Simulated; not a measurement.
`CC1=C[Se]1` + H₂O → `OC1=C[Se]1` + CH₄ at 700 K and 1 bar (formal hydrolysis of a C–C bond).

Calculated with an electronic-structure code (gas phase, PBE0-D4/def2-TZVP geometries, no zero-point term in ΔE). CCSD(T)/CBS is the MP2 limit (def2-TZVPP, def2-QZVPP) plus CCSD(T) − MP2 in def2-TZVPP, frozen cores. This one scheme is used for every species. For Se outer-core shells are correlated without core-valence functions, which leaves a few kJ/mol of doubt a bond. Scalar relativity is left out up to krypton. Each species was taken in one conformer, which may not be the lowest.

| species | CCSD(T)/CBS energy (Eh) | H − E (kJ/mol) | S (J/(mol·K)) |
| --- | --- | --- | --- |
| `CC1=C[Se]1` | -2517.18393 | 207.4 | 391.9 |
| H₂O | -76.37941 | 80.5 | 218.4 |
| `OC1=C[Se]1` | -2553.07993 | 140.0 | 374.8 |
| CH₄ | -40.46206 | 145.9 | 224.0 |

H − E and S are ideal-gas, rigid-rotor, harmonic terms from PBE0-D4/def2-TZVP, for one conformer and one mirror image of each species. 1 Eh = 2625.50 kJ/mol, R = 8.31446 J/(mol·K).

Question: By hand: ΔE, ΔH, ΔS and ΔG.

Answer: ΔE = (-2553.07993) + (-40.46206) − (-2517.18393) − (-76.37941) = 0.02135 Eh = 56.1 kJ/mol. Δ(H − E) = 140.0 + 145.9 − 207.4 − 80.5 = -2.0, so ΔH = 54.1 kJ/mol. ΔS = 374.8 + 224.0 − 391.9 − 218.4 = -11.5 J/(mol·K). ΔG = 54.1 − 700 × (-11.5)/1000 = 62.2 kJ/mol.

Question: By hand: the equilibrium constant, and the temperature at which ΔG would vanish if ΔH and ΔS stayed fixed.

Answer: log₁₀ K = −ΔG/(RT ln 10) = -4.6. ΔH and −TΔS have one sign here, so there is no such temperature.

The number of gas molecules stays the same, so ΔS is small and ΔH decides. A doubt of 5 kJ/mol in ΔE shifts log₁₀ K by 0.4 here. Other conformers and mirror images would add mixing entropy, several J/(mol·K) or more a flexible species. These are equilibria of isolated gas molecules and say nothing of rates. Largest T1 diagnostic: 0.012 (customary marks: 0.02 for closed shells, 0.045 for open ones).

ΔS is within the doubt of such terms, so its sign, and with it that verdict, could turn.

Wall-clock times of runs on species here (3 to 8 atoms): PBE0-D4/def2-TZVPP single point (4 runs), 0.2 to 3.5 s each; CCSD(T)/def2-QZVPP single point (2 runs), 1.4 to 4.8 s each; PBE0-D4/def2-TZVP relaxation (4 runs), 0.8 to 33 s each; MP2/def2-QZVPP single point (2 runs), 14 to 28 s each; CCSD(T)/def2-TZVPP single point (4 runs), 0.3 s to 2 min each; PBE0-D4/def2-TZVP vibrational analysis (4 runs), 0.8 s to 2.5 min each. They ran on 2 threads of Arm Neoverse V1 or Arm Neoverse V2 (where recorded). Some hosts were shared with other jobs. The program was a development build.
